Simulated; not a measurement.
`[CH3][In]([CH3])[I]` + H–F → `[CH3][In]([CH3])[F]` + HI at 400 K and 1 bar (ligand exchange at the In–I bond).

Gas-phase electronic energies from the program, PBE0-D4/def2-TZVP geometries. CBS: MP2 limit from def2 TZ/QZ plus the TZ coupled-cluster correction, frozen cores. This one scheme is used for every species. Elements past krypton have def2 core potentials. For I, In outer-core shells are correlated without core-valence functions, which leaves a few kJ/mol of doubt a bond.

```
              species  CCSD(T)/CBS energy (Eh)  H − E (kJ/mol)  S (J/(mol·K))
`[CH3][In]([CH3])[I]`               -567.03214           223.8          447.5
                  H–F               -100.39570            36.5          182.2
`[CH3][In]([CH3])[F]`               -369.35906           225.0          409.6
                   HI               -298.03592            25.7          215.0
```

H − E and S are ideal-gas, rigid-rotor, harmonic terms from PBE0-D4/def2-TZVP. 1 Eh = 2625.50 kJ/mol, R = 8.31446 J/(mol·K).

Task: By hand: ΔE, ΔH, ΔS and ΔG.

Result: ΔE = (-369.35906) + (-298.03592) − (-567.03214) − (-100.39570) = 0.03286 Eh = 86.3 kJ/mol. Δ(H − E) = 225.0 + 25.7 − 223.8 − 36.5 = -9.6, so ΔH = 76.7 kJ/mol. ΔS = 409.6 + 215.0 − 447.5 − 182.2 = -5.1 J/(mol·K). ΔG = 76.7 − 400 × (-5.1)/1000 = 78.7 kJ/mol.

Task: By hand: the equilibrium constant, and the temperature at which ΔG would vanish if ΔH and ΔS stayed fixed.

Result: log₁₀ K = −ΔG/(RT ln 10) = -10.3. ΔH and −TΔS have one sign here, so there is no such temperature. One of them is within its doubt of zero, so this could turn.

The number of gas molecules stays the same, so ΔS is small and ΔH decides. A doubt of 5 kJ/mol in ΔE shifts log₁₀ K by 0.7 here. Modes under 60 cm⁻¹, often nearly free rotors, make the harmonic entropy too high. These are equilibria of isolated gas molecules and say nothing of rates. Largest T1 diagnostic: 0.014 (customary marks: 0.02 for closed shells, 0.045 for open ones).

Wall-clock times of runs on species here (2 to 10 atoms): PBE0-D4/def2-TZVP relaxation (4 runs), 0.76 to 95 s each; PBE0-D4/def2-TZVP vibrational analysis (4 runs), 1.2 s to 2.3 min each. They ran on 2 to 4 threads of AMD EPYC 7B13 or Arm Neoverse V2 (where recorded). Some hosts were shared with other jobs. The program was a development build.
